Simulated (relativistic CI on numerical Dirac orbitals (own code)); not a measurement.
**Radial parameters of Mt¹⁵⁺**

Method of calculation: Dirac-Coulomb-Breit CI, KLI orbitals optimised for each configuration, model QED (radiative potential, 1s self-energy scaled to tabulated hydrogen-like ionisation energies), unscaled Slater integrals (own radial code, finite nucleus).

Slater integrals F^k, G^k are unscaled and averaged over j, outside the closed core [Xe] 4f14 5d10; ζ comes from projecting the Hamiltonian with its Breit term on Σ l·s of the shell.

- 5f⁸6s²6p⁶: F^2(5f,5f) = 145480, F^4(5f,5f) = 98079, F^6(5f,5f) = 73359, ζ(5f) = 13041 cm⁻¹; <r>(5f) = 0.7015, <r^2>(5f) = 0.5635 (bohr units).
- 5f⁹6s²6p⁵: F^2(5f,5f) = 144440, F^4(5f,5f) = 97315, F^6(5f,5f) = 72754, ζ(5f) = 12668, F^2(5f,6p) = 91160, G^2(5f,6p) = 43098, G^4(5f,6p) = 35389, ζ(6p) = 263450 cm⁻¹; <r>(5f) = 0.7065, <r^2>(5f) = 0.5718, <r>(6p) = 1.065, <r^2>(6p) = 1.263 (bohr units).
- 5f⁹6s6p⁶: F^2(5f,5f) = 144760, F^4(5f,5f) = 97551, F^6(5f,5f) = 72942, ζ(5f) = 12870, G^3(5f,6s) = 59307 cm⁻¹; <r>(5f) = 0.7049, <r^2>(5f) = 0.5692, <r>(6s) = 0.9243, <r^2>(6s) = 0.9474 (bohr units).

Averages of the first 5 configurations, taken without configuration mixing, which lowers the lowest level and can move excited configurations by several eV; other configurations of the list can lie among them:

```
Configuration  Parity  States  Average energy above the lowest level (eV)
    5f⁸6s²6p⁶    even    3003                                        63.5
    5f⁹6s²6p⁵    even   12012                                        35.9
     5f⁹6s6p⁶     odd    4004                                       113.0
  5f⁷6s²6p⁶7s     odd    6864                                       205.6
     5f⁹6p⁶7s     odd    4004                                       301.7
```

Time and hardware: the calculation behind this took 2.1 s of wall time on one thread (processor not recorded).
